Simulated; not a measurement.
Reaction (cleavage of the Si–Si bond): `[SiH3][SiH]1[CH2][GeH2]1` + `N[SiH](Cl)Cl` → `[SiH3]N[SiH](Cl)Cl` + `[CH2]1[SiH2][GeH2]1`

Isolated molecules relaxed with PBE0-D4/def2-TZVP; ΔE leaves out vibrations. CCSD(T)/CBS is the MP2 limit (def2-TZVPP, def2-QZVPP) plus CCSD(T) − MP2 in def2-TZVPP, frozen cores. Functionals use def2-TZVPP. For Ge outer-core shells are correlated without core-valence functions, which leaves a few kJ/mol of doubt a bond. Scalar relativity is left out up to krypton. One conformer a species, not always the lowest.

`[SiH3][SiH]1[CH2][GeH2]1`:

Z-matrix (Å, degrees):
```
Si
Si 1 2.322
H 1 1.488 2 107.7
H 1 1.489 2 112.0 3 -119.4
H 1 1.487 2 110.6 3 119.2
C 2 1.893 1 117.2 3 38.2
Ge 2 2.305 1 119.4 3 -25.9
H 2 1.485 1 116.7 3 -179.2
H 6 1.087 2 117.2 1 140.9
H 6 1.087 2 118.0 1 2.5
H 7 1.529 2 122.3 1 -158.0
H 7 1.529 2 121.7 1 6.4
```

`N[SiH](Cl)Cl`:

Z-matrix (Å, degrees):
```
Si
Cl 1 2.041
Cl 1 2.056 2 107.0
N 1 1.692 2 107.5 3 124.1
H 1 1.472 2 110.9 3 -115.5
H 4 1.007 1 120.6 2 -43.0
H 4 1.008 1 120.1 2 169.5
```

`[SiH3]N[SiH](Cl)Cl`:

```xyz
10

Si    0.197    0.227    1.595
N    -0.605   -0.041    0.079
Si    0.097   -0.235   -1.454
Cl   -0.830   -1.753   -2.464
Cl   -0.092    1.437   -2.622
H    -0.105    1.576    2.140
H     1.652    0.108    1.335
H    -0.228   -0.782    2.598
H    -1.616   -0.007    0.096
H     1.530   -0.531   -1.304
```

`[CH2]1[SiH2][GeH2]1`:

Cartesian coordinates in Å:
```
C -0.054 0.838 0.569
Si 0.874 -0.792 0.431
Ge -0.780 -0.141 -1.025
H -0.742 0.963 1.401
H 0.490 1.754 0.354
H 0.612 -1.807 1.478
H 2.302 -0.723 0.040
H -0.471 0.517 -2.370
H -2.228 -0.609 -0.877
```

Question: Is it downhill or uphill in electronic energy at CCSD(T)/CBS, and by how much? (Estimate.)

Answer: Computed: Downhill: ΔE = -39.5 kJ/mol.

Question: What do these levels give: PBE-D4, r2SCAN-D4, PBE0-D4, ωB97M-V, B2PLYP, PBE, PBE0, HF/def2-TZVPP, MP2/def2-TZVPP, CCSD/def2-TZVPP, CCSD(T)/def2-TZVPP, MP2/CBS(def2)? (Best estimate.)

Answer: The calculation gave: PBE-D4 -20.3, r2SCAN-D4 -32.2, PBE0-D4 -26.2, ωB97M-V -43.7, B2PLYP -42.1, PBE -19.9, PBE0 -26.0, HF/def2-TZVPP -56.9, MP2/def2-TZVPP -45.2, CCSD/def2-TZVPP -43.1, CCSD(T)/def2-TZVPP -40.5, MP2/CBS(def2) -44.2 kJ/mol.

Largest T1 diagnostic among the species: 0.013.

From PBE to PBE0 (25 % exact exchange), in def2-TZVPP and without D4, ΔE moves by −6.1 kJ/mol. In def2-TZVPP, CCSD(T) changes the Hartree–Fock value by +16.5 kJ/mol (the triples alone add +2.7 kJ/mol) and MP2 changes it by +11.8 kJ/mol.

Wall-clock times of runs on species here (7 to 12 atoms): PBE-D4/def2-TZVPP single point (4 runs), 2.3 to 3.3 s each on 2 to 4 threads; r2SCAN-D4/def2-TZVPP single point (4 runs), 4.1 to 7 s each on 2 to 4 threads; B97M-V/def2-TZVPP single point (3 runs), 6.5 to 11 s each on 2 to 4 threads; MP2/def2-QZVPP single point (4 runs), 14 to 30 s each on 2 to 4 threads; PBE0-D4/def2-TZVP relaxation (4 runs), 28 to 45 s each on 2 to 4 threads; CCSD(T)/def2-TZVPP single point (4 runs), 4.2 s to 3.9 min each on 2 to 4 threads, plus one NVIDIA H100 GPU for one of the runs. They ran on various AMD EPYC and Arm Neoverse processors (where recorded). Some hosts and some GPUs were shared with other jobs. The program was a development build.
